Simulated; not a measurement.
Results of a calculation; reference values are marked as such.
Coulomb parameter of the 6d shell of the dubnium ion Db2+ in the model configuration [Rn] 5f14 6d2 7s1, as a second difference U = [E(n + 1) + E(n - 1) - 2 E(n)] / (1)^2 with all orbitals relaxed. "Bare": the charge of the atom changes with n. "Screened": the 7s shell takes up the change at fixed total charge, which measures U(6d,6d) + U(7s,7s) - 2 U(6d,7s). Code: a radial shooting solver on a logarithmic mesh with Libxc functionals. Model: Dirac Kohn-Sham, PBE, spin-unpolarised, spherical densities, point nucleus; open shells are shared between the two j in proportion to 2j + 1.

case             configuration  E - E(n) (eV)
start        [Rn] 5f14 6d2 7s1          0.000
bare +1      [Rn] 5f14 6d3 7s1        -14.100
bare -1      [Rn] 5f14 6d1 7s1         23.538
screened +1      [Rn] 5f14 6d3          2.235
screened -1  [Rn] 5f14 6d1 7s2         -1.908

U(bare) = 9.438 eV, U(screened by 7s) = 0.327 eV.

Run times: 5 timed runs behind this needed 0.18 to 0.19 s of wall time each (median 0.19 s), on one thread (processor not recorded).
